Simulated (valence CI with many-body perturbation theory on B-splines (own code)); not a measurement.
## Energy levels of Pu44+

Calculated by configuration interaction combined with many-body perturbation theory (CI+MBPT): four valence electrons over a frozen Dirac-Fock core [Kr] 4d10, a basis of 8 s, 8 p, 9 d, 9 f, 6 g, 3 h, 2 i functions for each j, with the one-electron correlation potential Σ1, the two-electron term Σ2, the three-electron term Σ3, Breit, model QED; selected CI, second order for the rest, scaled by the run's own slope (own B-spline code, finite nucleus).

The last digits are not significant, and no measured levels were compared; by estimate large intervals hold to a few tenths of a per cent, small ones and those within an open d or f shell to about a per cent. Core correlation moves these levels by up to 8900 cm⁻¹, and in measured spectra 5 to 20 % of such shifts remained as error; rates that hang on mixing are uncertain with them. Only levels of the ground parity were solved; by the run's estimate the other parity begins above the list, which can be wrong where configurations are misplaced.

Levels 1 to 45 of 68, with energies above the lowest level, (4f5/2^4) J=4. "Leading %" is the weight of the configuration and term that name the level; weights of strongly mixed levels are sums over their largest components and can fall short, so below about 35 % the name and the second component can differ from the true leading terms, or belong to a minority configuration. In the jj column 3d3/2^4 stands for four electrons in 3d with j = 3/2.

| No. | Configuration | Term | J | E (cm⁻¹) | Leading % | Second component | Leading jj |
| --- | --- | --- | --- | --- | --- | --- | --- |
| 1 | 4f4 | 5I | 4 | 0 | 46 | 37 % 4f4 3H | 4f5/2^4 (92 %) |
| 2 | 4f4 | 3F | 2 | 46718 | 36 | 18 % 4f4 3D | 4f5/2^4 (97 %) |
| 3 | 4f4 | 5I | 5 | 100830 | 73 | 22 % 4f4 3H | 4f5/2^3 4f7/2 (94 %) |
| 4 | 4f4 | 5I | 4 | 130020 | 32 | 21 % 4f4 3G | 4f5/2^3 4f7/2 (90 %) |
| 5 | 4f4 | 5F | 1 | 138660 | 62 | 32 % 4f4 3D | 4f5/2^3 4f7/2 (98 %) |
| 6 | 4f4 | 3K | 6 | 138820 | 39 | 39 % 4f4 5I | 4f5/2^3 4f7/2 (86 %) |
| 7 | 4f4 | 3P | 0 | 140840 | 56 | 33 % 4f4 5D | 4f5/2^4 (95 %) |
| 8 | 4f4 | 3K | 7 | 148870 | 36 | 34 % 4f4 3L | 4f5/2^3 4f7/2 (92 %) |
| 9 | 4f4 | 3G | 3 | 151500 | 42 | 28 % 4f4 5F | 4f5/2^3 4f7/2 (98 %) |
| 10 | 4f4 | 5G | 2 | 154560 | 42 | 15 % 4f4 3F | 4f5/2^3 4f7/2 (97 %) |
| 11 | 4f4 | 3M | 8 | 155270 | 30 | 25 % 4f4 1L | 4f5/2^3 4f7/2 (96 %) |
| 12 | 4f4 | 5G | 3 | 160060 | 41 | 28 % 4f4 3F | 4f5/2^3 4f7/2 (98 %) |
| 13 | 4f4 | 3P | 2 | 168670 | 30 | 25 % 4f4 5S | 4f5/2^3 4f7/2 (92 %) |
| 14 | 4f4 | 3G | 5 | 186450 | 26 | 22 % 4f4 3I | 4f5/2^3 4f7/2 (91 %) |
| 15 | 4f4 | 3F | 4 | 212110 | 24 | 22 % 4f4 5F | 4f5/2^3 4f7/2 (84 %) |
| 16 | 4f4 | 5I | 6 | 229840 | 52 | 34 % 4f4 3K | 4f5/2^2 4f7/2^2 (89 %) |
| 17 | 4f4 | 5D | 1 | 233080 | 65 | 35 % 4f4 3P | 4f5/2^3 4f7/2 (96 %) |
| 18 | 4f4 | 5G | 4 | 243630 | 26 | 17 % 4f4 3F | 4f5/2^3 4f7/2 (73 %) |
| 19 | 4f4 | 5I | 7 | 249200 | 52 | 37 % 4f4 3L | 4f5/2^2 4f7/2^2 (87 %) |
| 20 | 4f4 | 3H | 6 | 255010 | 34 | 21 % 4f4 3K | 4f5/2^3 4f7/2 (85 %) |
| 21 | 4f4 | 3M | 8 | 260290 | 39 | 33 % 4f4 5I | 4f5/2^2 4f7/2^2 (90 %) |
| 22 | 4f4 | 5G | 5 | 262380 | 31 | 25 % 4f4 3G | 4f5/2^3 4f7/2 (56 %) |
| 23 | 4f4 | 5D | 2 | 265020 | 33 | 16 % 4f4 5S | 4f5/2^2 4f7/2^2 (49 %) |
| 24 | 4f4 | 3H | 4 | 267060 | 29 | 22 % 4f4 5G | 4f5/2^2 4f7/2^2 (93 %) |
| 25 | 4f4 | 5D | 3 | 268270 | 27 | 19 % 4f4 3F | 4f5/2^3 4f7/2 (59 %) |
| 26 | 4f4 | 3I | 5 | 273430 | 22 | 18 % 4f4 5F | 4f5/2^2 4f7/2^2 (84 %) |
| 27 | 4f4 | 5F | 2 | 274730 | 46 | 32 % 4f4 1D | 4f5/2^2 4f7/2^2 (92 %) |
| 28 | 4f4 | 3G | 3 | 276760 | 45 | 26 % 4f4 5F | 4f5/2^2 4f7/2^2 (92 %) |
| 29 | 4f4 | 3P | 1 | 284770 | 62 | 24 % 4f4 5F | 4f5/2^2 4f7/2^2 (97 %) |
| 30 | 4f4 | 3M | 9 | 291810 | 71 | 29 % 4f4 3L | 4f5/2^2 4f7/2^2 (100 %) |
| 31 | 4f4 | 5S | 2 | 292270 | 26 | 24 % 4f4 1D | 4f5/2^2 4f7/2^2 (75 %) |
| 32 | 4f4 | 3L | 8 | 294130 | 62 | 33 % 4f4 1L | 4f5/2^2 4f7/2^2 (97 %) |
| 33 | 4f4 | 3F | 4 | 297650 | 46 | 16 % 4f4 5F | 4f5/2^2 4f7/2^2 (93 %) |
| 34 | 4f4 | 3P | 0 | 301130 | 91 | 8 % 4f4 5D | 4f5/2^2 4f7/2^2 (98 %) |
| 35 | 4f4 | 3H | 5 | 302450 | 45 | 19 % 4f4 3I | 4f5/2^2 4f7/2^2 (87 %) |
| 36 | 4f4 | 3F | 2 | 305800 | 40 | 26 % 4f4 5G | 4f5/2^2 4f7/2^2 (95 %) |
| 37 | 4f4 | 3I | 6 | 306300 | 55 | 29 % 4f4 3H | 4f5/2^2 4f7/2^2 (95 %) |
| 38 | 4f4 | 3I | 7 | 316320 | 43 | 32 % 4f4 1K | 4f5/2^2 4f7/2^2 (94 %) |
| 39 | 4f4 | 3F | 3 | 318750 | 38 | 38 % 4f4 3D | 4f5/2^2 4f7/2^2 (80 %) |
| 40 | 4f4 | 3H | 6 | 323030 | 37 | 32 % 4f4 1I | 4f5/2^2 4f7/2^2 (82 %) |
| 41 | 4f4 | 3H | 4 | 324190 | 27 | 23 % 4f4 1G | 4f5/2^2 4f7/2^2 (68 %) |
| 42 | 4f4 | 3M | 10 | 331550 | 53 | 47 % 4f4 1N | 4f5/2^2 4f7/2^2 (94 %) |
| 43 | 4f4 | 3H | 4 | 339410 | 39 | 25 % 4f4 3F | 4f5/2^2 4f7/2^2 (96 %) |
| 44 | 4f4 | 3K | 6 | 343300 | 39 | 37 % 4f4 5G | 4f5/2^2 4f7/2^2 (88 %) |
| 45 | 4f4 | 3H | 5 | 350340 | 30 | 28 % 4f4 3I | 4f5/2^2 4f7/2^2 (80 %) |

Where two levels of one J and parity lie close, their mixing, g and order are uncertain.

The ionisation energy to 4f3 4I°_9/2 of the next ion comes out as 2164.1 eV (NIST: 2150 ± 110 eV (theoretical)). All 68 levels together are meant to be complete up to 428550 cm⁻¹.

Time and hardware: the calculation behind this took 3.6 min on one thread of Intel Xeon at 2.3 GHz. The host was shared, so the time is rough.
